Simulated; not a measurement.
Reactions of C₂H₁₀OSi₂ (`C[Si](C)(O)[SiH3]`).

Gas-phase electronic energies from the program, PBE0-D4/def2-TZVP geometries. CBS: MP2 limit from def2 TZ/QZ plus the TZ coupled-cluster correction, frozen cores. This one scheme is used for every species. Functionals use def2-TZVPP. For Se outer-core shells are correlated without core-valence functions, which leaves a few kJ/mol of doubt a bond. Scalar relativity is left out up to krypton. One conformer a species, not always the lowest.

```csv
reaction,CCSD(T)/CBS(def2) (kcal/mol)
`C[Si](C)(O)[SiH3]` → `CC[SiH](O)[SiH3]`,14.2
`C[Si](C)(O)[SiH3]` + HCl → `C[Si](C)(O)Cl` + SiH₄,-31.0
`C[Si](C)(O)[SiH3]` + `C=N` → `C[SiH](O)[SiH3]` + `C=NC`,15.3
`C[Si](C)(O)[SiH3]` + HCl → `C[Si](O)([SiH3])Cl` + CH₄,?
`C[Si](C)(O)[SiH3]` → `CC[SiH2]O[SiH3]`,-12.4
`C[Si](C)(O)[SiH3]` + NH₃ → `C[Si](C)(N)O` + SiH₄,?
`C[Si](C)(O)[SiH3]` + `NC[SeH]` → `C[Si](N)(O)[SiH3]` + `CC[SeH]`,-24.5
`C[Si](C)(O)[SiH3]` → `O[SiH2]CC[SiH3]`,15.2
`C[Si](C)(O)[SiH3]` + H₂ → `C[SiH](O)[SiH3]` + CH₄,?
```

Fill in the missing values. (An estimate is asked.)

Computed: `C[Si](C)(O)[SiH3]` + HCl → `C[Si](O)([SiH3])Cl` + CH₄: -28.1 kcal/mol; `C[Si](C)(O)[SiH3]` + NH₃ → `C[Si](C)(N)O` + SiH₄: -17.9 kcal/mol; `C[Si](C)(O)[SiH3]` + H₂ → `C[SiH](O)[SiH3]` + CH₄: -4.5 kcal/mol.

Largest T1 diagnostic: 0.012, for `C=N`.

Wall times of runs on species here: PBE0-D4/def2-TZVP vibrational analysis (13 runs), 0.15 s to 3.6 min each. They ran on 2 to 4 threads of various AMD EPYC and Arm Neoverse processors (where recorded), plus one NVIDIA H100 GPU for one of the runs. Some shared hosts and GPUs; development build.
